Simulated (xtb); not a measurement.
Someone meant to run GFN2-xTB in xtb 6.7.1 on C5H4N (SMILES [c]1ccccn1), doublet, geometry from GFN2-xTB, atoms displaced at random by about 0.06 Å a coordinate.

xtb was given this input:
```
$ xtb mol.xyz --gfn 2 --chrg 0 --uhf 1 --opt --iterations 3 --json

# file mol.xyz
10

N     -0.01241399     0.03942511     1.35013429
C     -0.03444138     0.05371443    -1.33261052
C      0.05689035     1.09927162     0.80011010
C      0.06780541    -1.09101960     0.74634410
C      0.01340171    -1.20342691    -0.74371600
C      0.11905579     1.31288310    -0.67636356
H      0.01835138     0.08017567    -2.38830619
H     -0.06856527    -2.03831847     1.34353013
H     -0.04344129    -2.15971073    -1.18824342
H      0.17311116     2.16053072    -1.12159110
```

Output, abridged:

```
          :  Broyden damping             0.4000000          :
          :  net charge                          0          :
          :  unpaired electrons                  1          :
          ...................................................

 iter      E             dE          RMSdq      gap      omega  full diag
   1    -15.7687158 -0.157687E+02  0.553E+00    1.08       0.0  T
   2    -15.7890878 -0.203720E-01  0.355E+00    0.80       1.0  T
   3    -15.7802278  0.885997E-02  0.216E+00    1.50       1.0  T

   *** convergence criteria cannot be satisfied within 3 iterations ***

         #    Occupation            Energy/Eh            Energy/eV
      -------------------------------------------------------------
         1        2.0000           -0.6693021             -18.2126
       ...           ...                  ...                  ...
         9        2.0000           -0.5050435             -13.7429
        10        2.0000           -0.4803095             -13.0699
        11        2.0000           -0.4706881             -12.8081
        12        2.0000           -0.4388711             -11.9423
        13        2.0000           -0.4067282             -11.0676
ERROR STOP

Error termination. Backtrace:
        14        2.0000           -0.4008979             -10.9090
        15        1.0000           -0.3202349              -8.7140 (HOMO)
        16                         -0.2651573              -7.2153 (LUMO)
        17                         -0.2259502              -6.1484
        18                         -0.1172442              -3.1904
        19                          0.0936360               2.5480
        20                          0.1184951               3.2244
       ...                                ...                  ...
        28                          0.8402998              22.8657
      -------------------------------------------------------------
                  HL-Gap            0.0550777 Eh            1.4987 eV
             Fermi-level           -0.3266313 Eh           -8.8881 eV

########################################################################
[ERROR] Program stopped due to fatal error
-3- Single point calculation terminated
-2- xtb_calculator_singlepoint: Electronic structure method terminated
-1- scf: Self consistent charge iterator did not converge
########################################################################

abnormal termination of xtb
```

Task: What went wrong, and how is it mended?

Result: --iterations 3 is too few SCF cycles. The run doesn't converge: `-1- scf: Self consistent charge iterator did not converge`. Mend: leave the default.
```diff
-$ xtb mol.xyz --gfn 2 --chrg 0 --uhf 1 --opt --iterations 3 --json
+$ xtb mol.xyz --gfn 2 --chrg 0 --uhf 1 --opt --json
```
The mended run converges to -15.55081 Eh.
